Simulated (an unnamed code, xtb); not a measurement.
**Isomers of C3H5BN2O3 in order of energy**

4 gas-phase structures of C3H5BN2O3, from a drawn sample of its isomers (lower ones may exist). Each was relaxed with GFN2-xTB; where two conformers were screened, the lower at r2SCAN-D4/def2-SVP is listed:

A. `N#CB(O)OCC(N)=O`, a singlet
B. `COB(O)c1ncon1`, a singlet
C. `COB(O)c1ncno1`, a singlet
D. `Cc1nc(B(O)O)no1`, a singlet

Task: Estimate their order in r2SCAN-D4/def2-SVP energy at these geometries, lowest first.

Result: Calculated order at r2SCAN-D4/def2-SVP: A (0.0), D (12.9), C (32.8), B (34.5) kcal/mol.

Energies above the lowest of each column, in kcal/mol; the last columns are at B3LYP/def2-SVP geometries and were run for some of them only (a dash: not run or not comparable):

```tsv
structure	GFN2-xTB	HF/STO-3G	r2SCAN-D4/def2-SVP	B3LYP/def2-SVP	CCSD(T)/def2-SVP + ΔMP2/def2-TZVPP
A	15.8	17.3	0.0	0.0	0.0
D	0.0	0.0	12.9	19.7	17.0
C	10.6	8.2	32.8	37.4	37.7
B	15.0	10.8	34.5	–	–
```

CCSD(T)/def2-SVP + ΔMP2/def2-TZVPP puts A lowest of those it was run on; GFN2-xTB picks D, HF/STO-3G picks D. Flexible structures stand in one conformer each, not always the lowest. Frequencies (GFN2-xTB) were run for A, C, D alone. The ΔMP2 step shifts differences by up to 3.7 kcal/mol, which makes them less sure. ΔMP2 is the change of the MP2 energy from the smaller to the larger basis.

Over these structures GFN2-xTB departs from r2SCAN-D4/def2-SVP by 12.7 kcal/mol on average once a common shift is removed. The r2SCAN-D4/def2-SVP energy: about 2.3 s on a shared host (unnamed code).

Hardware for the timed runs behind this: 4 threads of Arm Neoverse V1. The machines were shared, and the unnamed code was a development build.
